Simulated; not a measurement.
Isoelectronic series with 42 electrons, all held in the configuration [Kr] 4d6, which need not be the ground one along the series. Calculated with a radial shooting solver on a logarithmic mesh with Libxc functionals: scalar-relativistic Kohn-Sham, SCAN, spin-polarised, spherical densities, finite nucleus; open shells are filled with parallel spins first (spin-orbit coupling, left out, can overturn this in heavy ions); meta-GGA in the generalised Kohn-Sham scheme; Fermi nuclear charge, rms radius of each element as measured or else 0.836 A^(1/3) + 0.57 fm. Total energies (hartree) and orbital eigenvalues (hartree):

ion    E (hartree)    4d down      4d up    4p down      4p up
Rf62+  -35349.8918  -154.4746  -155.2752  -172.7145  -173.5183
Db63+  -36202.8141  -159.0532  -159.8651  -177.8227  -178.6377
Sg64+  -37070.9929  -163.6998  -164.5229  -183.0131  -183.8394
Bh65+  -37954.7882  -168.4144  -169.2489  -188.2863  -189.1239
Hs66+  -38854.8480  -173.1972  -174.0430  -193.6427  -194.4916
Mt67+  -39770.0400  -178.0484  -178.9057  -199.0832  -199.9435
Ds68+  -40702.3378  -182.9681  -183.8368  -204.6079  -205.4798
Rg69+  -41652.6290  -187.9562  -188.8365  -210.2176  -211.1009
Cn70+  -42620.0925  -193.0131  -193.9050  -215.9128  -216.8078
Fl72+  -44610.1357  -203.3338  -204.2491  -227.5624  -228.4807
Mc73+  -45634.3012  -208.5978  -209.5249  -233.5178  -234.4479
Lv74+  -46677.5161  -213.9312  -214.8701  -239.5613  -240.5033
Ts75+  -47741.6663  -219.3341  -220.2849  -245.6934  -246.6474
Og76+  -48826.8892  -224.8066  -225.7694  -251.9148  -252.8808

Timing: 14 timed runs behind this took 0.19 to 2.7 s of wall time each (median 0.19 s), on one thread of Arm Neoverse V2. The hosts were shared, so the times are rough.
